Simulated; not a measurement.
Reactions of C2H9BOSi, SMILES `B[SiH2]COC`.

Isolated molecules relaxed with PBE0-D4/def2-TZVP; ΔE leaves out vibrations. CCSD(T)/CBS adds triple-zeta CCSD(T) − MP2 to the extrapolated MP2 energy (def2 sets, frozen cores). This one scheme is used for every species. Functionals use def2-TZVPP. For Br outer-core shells are correlated without core-valence functions, which leaves a few kJ/mol of doubt a bond. Scalar relativity is left out up to krypton. Each species was taken in one conformer, which may not be the lowest.

```csv
reaction,r2SCAN-D4 (kJ/mol),B2PLYP (kJ/mol),PBE0-D4 (kJ/mol),CCSD/CBS(def2) (kJ/mol)
`B[SiH2]COC` + HBr → `B[SiH2]CBr` + CH₃OH,-28,-31,-31,-35
`B[SiH2]COC` + H₂ → `B[SiH2]C` + CH₃OH,-111,-116,-114,-119
`B[SiH2]COC` + `CCO` → `B[SiH2]OCC` + `COC`,-103,-107,-96,-105
`B[SiH2]COC` + CH₃OH → `B[SiH2]OC` + `COC`,-104,-109,-97,-105
`B[SiH2]COC` + `O[SiH2]F` → `B[SiH2]O[SiH2]F` + `COC`,-117,-122,-111,-122
`B[SiH2]COC` + `C[SiH2]N` → `B[SiH2][SiH](C)N` + `COC`,-35,-21,-37,-20
```

Problem. Give the CCSD(T)/CBS values in the same order. (Best estimate.)

Solution. Computed: -35, -115, -103, -103, -119, -23 kJ/mol.

Largest T1 diagnostic: 0.014, for `B[SiH2][SiH](C)N`.

Wall times of runs on species here (2 to 15 atoms): PBE0-D4/def2-TZVPP single point (14 runs), 0.05 to 3.7 s each; PBE0-D4/def2-TZVP vibrational analysis (10 runs), 0.15 s to 3.8 min each. They ran on 2 to 4 threads of various AMD EPYC and Arm Neoverse processors (where recorded). Some hosts were shared, and the program was a development build.
